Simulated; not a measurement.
Starting geometry of a relaxation: Ga(Me)2(NH2), start shape: trigonal planar.

```xyz
12

Ga     0.2187     0.0044     0.0129
C     -0.7983    -1.7571     0.0129
H     -0.1665    -2.5694    -0.3547
H     -1.6865    -1.7030    -0.6202
H     -1.1127    -2.0136     1.0270
C     -0.7981     1.7656     0.0129
H     -0.5395     2.3603    -0.8664
H     -0.5510     2.3536     0.8998
H     -1.8778     1.5971    -0.0033
N      2.0462     0.0044     0.0129
H      2.6268     0.7490    -0.3535
H      2.6387    -0.7915     0.2195
```
Charge 0, spin multiplicity 1.

Task: Where does a relaxation with PBE0/def2-TZVP, restricted take it?

Result: After 25 energy evaluations the energy has fallen by 0.144 eV and the intended bonds are there, in a shape that is trigonal planar. The end point (Cs): first-order saddle, 49i cm⁻¹. The lowest imaginary mode moves mainly H8, H7, H9.
Pushed off the saddle, the structure relaxes by a further 0.005 eV and now the bonds are those of the previous point, in a shape that is trigonal planar (now against before: another conformation, H–C–Ga–N torsions 2/3/118/119/123/124° against 1/59/60/120/122/179°). The end point (C2, close to C2v): minimum.

Final geometry:
Bond lengths (Å): Ga1–C2 1.968, Ga1–C6 1.968, Ga1–N10 1.825, C2–H3 1.091, C2–H4 1.093, C2–H5 1.093, C6–H7 1.091, C6–H8 1.093, C6–H9 1.093, N10–H11 1.006, N10–H12 1.006; angles (°): C2–Ga1–C6 126.1, C2–Ga1–N10 117.0, C6–Ga1–N10 117.0, Ga1–C2–H3 111.8, Ga1–C2–H4 110.5, Ga1–C2–H5 110.7, H3–C2–H4 108.3, H3–C2–H5 108.3, H4–C2–H5 107.1, Ga1–C6–H7 111.8, Ga1–C6–H8 110.5, Ga1–C6–H9 110.7, H7–C6–H8 108.2, H7–C6–H9 108.4, H8–C6–H9 107.1, Ga1–N10–H11 124.2, Ga1–N10–H12 124.2, H11–N10–H12 111.5.

Bonds are judged by distance (1.2 times the sum of covalent radii, 1.32 for bridging hydrogen, 1.5 where pieces are held stiffly; atoms across a flat four-ring of two O, N, S or halogen bridges, and doubly bridged s-block atoms, are not joined).
